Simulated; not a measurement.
Question: Species: Po XIV. Configuration: [Xe] 4f14 5d3. Calculated with a radial shooting solver on a logarithmic mesh with Libxc functionals: scalar-relativistic Kohn-Sham, PBE, spin-polarised, spherical densities, finite nucleus; open shells are filled with parallel spins first (spin-orbit coupling, left out, can overturn this in heavy ions); Fermi nuclear charge, rms radius 5.5628 fm. Some entries of the table are withheld. Estimate them.

| orbital | occ. | eigenvalue (eV) | <r^2> (bohr^2) | <r> (bohr) |
|---|---|---|---|---|
| 1s down | 1 | -93455.81 | 0.0003356 | 0.01554 |
| 1s up | 1 | -93455.81 | 0.0003356 | 0.01554 |
| 2s up | 1 | -17069.81 | 0.005075 | 0.06539 |
| 2s down | 1 | -17069.29 | 0.005074 | 0.06539 |
| 2p up | 3 | -14603.01 | 0.004358 | 0.05967 |
| 2p down | 3 | -14602.57 | 0.004358 | 0.05967 |
| 3s up | 1 | -4325.219 | 0.03257 | 0.1687 |
| 3s down | 1 | -4325.005 | 0.03257 | 0.1687 |
| 3p up | 3 | -3622.472 | 0.03393 | 0.1710 |
| 3p down | 3 | -3622.235 | 0.03393 | 0.1710 |
| 3d up | 5 | -2926.533 | 0.02812 | 0.1551 |
| 3d down | 5 | -2926.140 | 0.02812 | 0.1551 |
| 4s up | 1 | -1188.235 | 0.1541 | 0.3697 |
| 4s down | 1 | -1187.741 | 0.1541 | 0.3697 |
| 4p up | 3 | -957.5208 | 0.1768 | 0.3946 |
| 4p down | 3 | -957.0531 | 0.1768 | 0.3946 |
| 4d up | 5 | -696.8713 | 0.1964 | 0.4128 |
| 4d down | 5 | -696.3120 | 0.1961 | 0.4126 |
| 4f up | 7 | -410.5512 | 0.2130 | 0.4242 |
| 4f down | 7 | -409.8607 | 0.2118 | 0.4232 |
| 5s up | 1 | -399.6392 | 0.6847 | 0.7840 |
| 5s down | 1 | -396.4457 | 0.6804 | 0.7813 |
| 5p up | 3 | -329.4055 | 0.8401 | (1) |
| 5p down | 3 | -325.6883 | 0.8368 | (2) |
| 5d up | 3 | -246.3989 | 1.113 | 0.9958 |
| 5d down | 0 | -242.4228 | 1.116 | 0.9964 |
| 6s up | 0 | (3) | (4) | 1.471 |
| 6s down | 0 | (5) | (6) | 1.477 |
| 6p up | 0 | -165.8528 | 2.930 | 1.625 |
| 6p down | 0 | -163.6191 | 2.946 | 1.629 |

Answer: 
(1) 5p up <r> (bohr): 0.8675
(2) 5p down <r> (bohr): 0.8653
(3) 6s up eigenvalue (eV): -191.8974
(4) 6s up <r^2> (bohr^2): 2.400
(5) 6s down eigenvalue (eV): -189.3959
(6) 6s down <r^2> (bohr^2): 2.416

The run behind this took 0.29 s of wall time on one thread (processor not recorded).
